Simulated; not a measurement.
Start from `BC(F)Cl` and change one atom or group to get `C[SiH2]C(F)Cl`.

PBE0-D4/def2-TZVP geometries, multiplicity 1. Each molecule was computed in one conformer, which needn't be the lowest.

```csv
property,`BC(F)Cl`
size of the dipole moment (ωB97M-V/def2-TZVPP) / D,1.31
HOMO energy (ωB97M-V/def2-TZVPP) / eV,-11.41
HOMO–LUMO gap (ωB97M-V/def2-TZVPP) / eV,12.50
size of the dipole moment (PBE/def2-TZVPP) / D,1.26
LUMO energy (PBE/def2-TZVPP) / eV,-1.88
HOMO–LUMO gap (PBE0/def2-TZVPP) / eV,8.27
```

**Question.** Give the same properties after the change, and the shifts. (Estimate.)

**Answer.** Computed: 
```tsv
property	`C[SiH2]C(F)Cl`	shift
size of the dipole moment (ωB97M-V/def2-TZVPP) / D	1.61	0.30
HOMO energy (ωB97M-V/def2-TZVPP) / eV	-10.45	0.96
HOMO–LUMO gap (ωB97M-V/def2-TZVPP) / eV	12.31	-0.19
size of the dipole moment (PBE/def2-TZVPP) / D	1.46	0.20
LUMO energy (PBE/def2-TZVPP) / eV	-0.80	1.08
HOMO–LUMO gap (PBE0/def2-TZVPP) / eV	8.35	0.08
```

With PBE0 the HOMO rises by 0.93 eV and the LUMO rises by 1.01 eV, so the gap widens by about 0.08 eV. PBE moves the HOMO by 0.85 eV and ωB97M-V by 0.96 eV. Dipoles are sizes alone; their direction can turn.

Positive LUMOs are unbound, so they and the gaps depend on the basis.

Wall times of runs on species here (7 to 11 atoms): PBE0-D4/def2-TZVPP single point (2 runs), 2.3 to 2.6 s each on 2 to 4 threads; PBE0-D4/def2-TZVP vibrational analysis, 77 s on 2 threads. They ran on Arm Neoverse V1 or Arm Neoverse V2. The hosts were shared, and the program was a development build.
